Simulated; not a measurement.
Values are calculated unless marked as measured or tabulated.
Initial-state core-level shifts of neutral californium when its valence configuration changes from [Rn] 5f10 7s2. Level of theory: non-relativistic Kohn-Sham, BLYP, spin-unpolarised, spherical densities, point nucleus; relativity is left out, which matters for an element this heavy (a radial shooting solver on a logarithmic mesh with Libxc functionals). Shifts are changes of the shell-averaged eigenvalues in eV (positive: less bound); the change of the density at the nucleus, which sets a Mossbauer isomer shift, is in e/bohr^3, on a base of 6.808e+05.

| valence | 3s | 3d | 5s | 6p | density at nucleus |
|---|---|---|---|---|---|
| 5f10 6d0.5 7s1.5 | +0.890 | +0.893 | +0.898 | +0.853 | -5.65 |
| 5f10 7s1.5 7p0.5 | -0.571 | -0.571 | -0.571 | -0.560 | -3.57 |
| 5f10 6d1 7s1 | +1.618 | +1.622 | +1.634 | +1.558 | -10.45 |
| 5f9.5 7s2 7p0.5 | -5.011 | -4.999 | -4.801 | -2.922 | +9.94 |
| 5f9 7s2 7p1 | -10.144 | -10.121 | -9.674 | -5.774 | +20.25 |
| 5f11 7s1 | +8.281 | +8.259 | +8.001 | +4.780 | -22.31 |
| 5f10 7s1 7p1 | -1.111 | -1.111 | -1.112 | -1.088 | -7.53 |
| 5f9.5 6d1 7s1 7p0.5 | -2.981 | -2.963 | -2.760 | -1.033 | -2.95 |

Cost: 9 timed runs behind this took 0.15 to 0.17 s of wall time each (median 0.16 s), on one thread (processor not recorded).
